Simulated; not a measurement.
Results of a calculation; reference values are marked as such.
Bk2+, 95 electrons, occupied as [Rn] 5f9.

Level of theory: Dirac Kohn-Sham, LDA (Slater exchange, Perdew-Wang correlation), spin-unpolarised, spherical densities, point nucleus; open shells are shared between the two j in proportion to 2j + 1; speed of light set to 116.481 atomic units (0.85 times the physical value, a model run) (a radial shooting solver on a logarithmic mesh with Libxc functionals).

Energy parts (eV):
total: -931453.85
kinetic: 1420520.35
electron-nucleus: -2669370.54
Hartree: 332336.34
exchange-correlation: -14940.01

Orbitals (lengths in bohr, moments of r in powers of bohr; r(max) is where P^2 peaks; r(90%) holds 90 % of the orbital's charge):
| orbital | occ. | eigenvalue (eV) | r(max) | <r> | <r^2> | r(90%) |
|---|---|---|---|---|---|---|
| 1s1/2 | 2 | -145139.8 | 0.005773 | 0.01102 | 0.0001792 | 0.0212 |
| 2s1/2 | 2 | -28986.21 | 0.03909 | 0.04556 | 0.002573 | 0.0741 |
| 2p1/2 | 2 | -27898.11 | 0.02532 | 0.03542 | 0.001667 | 0.0626 |
| 2p3/2 | 4 | -19327.69 | 0.04017 | 0.05195 | 0.003304 | 0.0849 |
| 3s1/2 | 2 | -7430.403 | 0.1144 | 0.1229 | 0.01756 | 0.184 |
| 3p1/2 | 2 | -6969.175 | 0.1046 | 0.1143 | 0.01552 | 0.176 |
| 3p3/2 | 4 | -4952.446 | 0.1339 | 0.1446 | 0.02440 | 0.217 |
| 3d3/2 | 4 | -4329.702 | 0.1018 | 0.1239 | 0.01810 | 0.194 |
| 3d5/2 | 6 | -4009.731 | 0.1087 | 0.1319 | 0.02032 | 0.204 |
| 4s1/2 | 2 | -1975.011 | 0.2578 | 0.2696 | 0.08249 | 0.388 |
| 4p1/2 | 2 | -1769.478 | 0.2531 | 0.2667 | 0.08146 | 0.389 |
| 4p3/2 | 4 | -1226.466 | 0.3092 | 0.3255 | 0.1205 | 0.471 |
| 4d3/2 | 4 | -940.5718 | 0.2961 | 0.3202 | 0.1183 | 0.475 |
| 4d5/2 | 6 | -861.7032 | 0.3105 | 0.3358 | 0.1298 | 0.497 |
| 4f5/2 | 6 | -493.5337 | 0.2606 | 0.3210 | 0.1203 | 0.496 |
| 4f7/2 | 8 | -473.0297 | 0.2667 | 0.3285 | 0.1257 | 0.506 |
| 5s1/2 | 2 | -470.0616 | 0.5314 | 0.5552 | 0.3453 | 0.785 |
| 5p1/2 | 2 | -387.0562 | 0.5433 | 0.5731 | 0.3697 | 0.816 |
| 5p3/2 | 4 | -249.3139 | 0.6567 | 0.6970 | 0.5460 | 0.992 |
| 5d3/2 | 4 | -142.7592 | 0.7010 | 0.7700 | 0.6742 | 1.12 |
| 5d5/2 | 6 | -126.4185 | 0.7343 | 0.8099 | 0.7460 | 1.18 |
| 6s1/2 | 2 | -83.5081 | 1.110 | 1.209 | 1.634 | 1.72 |
| 6p1/2 | 2 | -58.2445 | 1.200 | 1.341 | 2.024 | 1.93 |
| 6p3/2 | 4 | -35.7869 | 1.523 | 1.738 | 3.405 | 2.52 |
| 5f5/2 | 3.85714 | -16.7656 | 0.9098 | 1.260 | 1.986 | 2.07 |
| 5f7/2 | 5.14286 | -14.9326 | 0.9379 | 1.331 | 2.239 | 2.21 |

The highest occupied level is 5f7/2 at -14.933 eV. The density falls to 0.001 e/bohr^3 at r = 3.71 bohr.

The calculation behind this needed 0.22 s of wall time on one thread of Arm Neoverse V2. The host was shared with other jobs, which can slow a run.
